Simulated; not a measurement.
Consider the cleavage of the Si–Si bond: `C=C[Si](F)(F)[SiH3]` + `[OH][Zn][O][SiH3]` → `[SiH3][O][Zn][O][SiH3]` + `C=C[SiH](F)F`.

Computed with an electronic-structure code on PBE0-D4/def2-TZVP structures; ΔE is electronic, products minus reactants. CBS: MP2 limit from def2 TZ/QZ plus the TZ coupled-cluster correction, frozen cores. Functionals use def2-TZVPP. B3LYP here is the variant with VWN-RPA as its local correlation; programs differ in this. Scalar relativity is left out up to krypton. One conformer a species, not always the lowest.

Is it downhill or uphill in electronic energy at CCSD(T)/CBS, and by how much? (Estimate.)

Computed: Downhill: ΔE = -28.0 kcal/mol.

What do these levels give: B3LYP-D4, ωB97M-V, PBE, MP2/def2-TZVPP, CCSD/def2-TZVPP, MP2/def2-QZVPP? (Best estimate.)

The calculation gave: B3LYP-D4 -26.4, ωB97M-V -27.9, PBE -20.3, MP2/def2-TZVPP -30.1, CCSD/def2-TZVPP -29.6, MP2/def2-QZVPP -30.1 kcal/mol.

Largest T1 diagnostic among the species: 0.016.

From PBE to PBE0 (25 % exact exchange), in def2-TZVPP and without D4, ΔE moves by −3.3 kcal/mol. In def2-TZVPP, CCSD(T) changes the Hartree–Fock value by +7.8 kcal/mol (the triples alone add +1.1 kcal/mol) and MP2 changes it by +6.1 kcal/mol. The D4 term adds +0.9 kcal/mol with B3LYP and +0.5 kcal/mol with PBE0; it sums over pairs of atoms, weighted by their polarisabilities, and B3LYP, whose exchange is more repulsive, gets the larger term.

Wall times of runs on species here (8 to 12 atoms): PBE0-D4/def2-TZVPP single point (4 runs), 2 to 4.8 s each on 2 to 4 threads, plus one NVIDIA H100 GPU for 2 of the runs; PBE0-D4/def2-TZVP vibrational analysis (3 runs), 68 s to 3.5 min each on 2 to 4 threads, plus one NVIDIA H100 GPU for one of the runs. They ran on AMD EPYC 7R13 or Arm Neoverse V2 (where recorded). Some hosts and some GPUs were shared, and the program was a development build.
